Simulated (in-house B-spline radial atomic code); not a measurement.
A radial electron density 4πr²n(r) was computed for an atom or ion in its tabulated ground configuration with an all-electron radial atomic-structure program (B-spline basis); method: Dirac-Hartree-Fock, average of configuration. Columns: r (bohr), 4πr²n(r) (electrons per bohr), bar.

```
0.000253    3.381 #
0.000298    4.331 #
0.000351    5.521 ##
0.000414    7.023 ##
0.000487    8.864 ###
0.000574    11.17 ###
0.000676    14.01 ####
0.000796    17.49 #####
0.000937    21.71 ######
  0.0011    26.73 ########
  0.0013    32.97 ##########
 0.00153    40.19 ############
  0.0018    48.59 ##############
 0.00212    58.26 #################
  0.0025    69.19 #####################
 0.00294    80.92 ########################
 0.00347    93.56 ############################
 0.00408      106 ###############################
 0.00481    117.9 ###################################
 0.00567    128.2 ######################################
 0.00667    135.6 ########################################
 0.00786    139.4 #########################################
 0.00925    138.9 #########################################
  0.0109    134.2 ########################################
  0.0128    126.7 ######################################
  0.0151    118.2 ###################################
  0.0178      112 #################################
   0.021    111.4 #################################
  0.0247    117.5 ###################################
  0.0291    129.3 ######################################
  0.0342    141.7 ##########################################
  0.0403    148.1 ############################################
  0.0475    141.8 ##########################################
  0.0559    121.2 ####################################
  0.0659    90.51 ###########################
  0.0776    59.16 ##################
  0.0914    35.11 ##########
   0.108    20.87 ######
   0.127    13.93 ####
   0.149    9.496 ###
   0.176    5.426 ##
   0.207    2.377 #
   0.244   0.7187 
   0.287   0.1456 
   0.338  0.01794 
   0.398 0.001259 
   0.469 4.509e-05
```

Q: Which atom or ion is it?
A. Pa82+
B. U82+
C. Np82+
D. Np81+

A: C. The area under the curve, ∫4πr²n dr = ∫r·4πr²n d(ln r) on this logarithmic grid, is 11 electrons, which only this option has. The configuration is [Ne] 3s1.

Cost: a run of the calculation behind this took 0.67 s on one thread (processor not recorded).
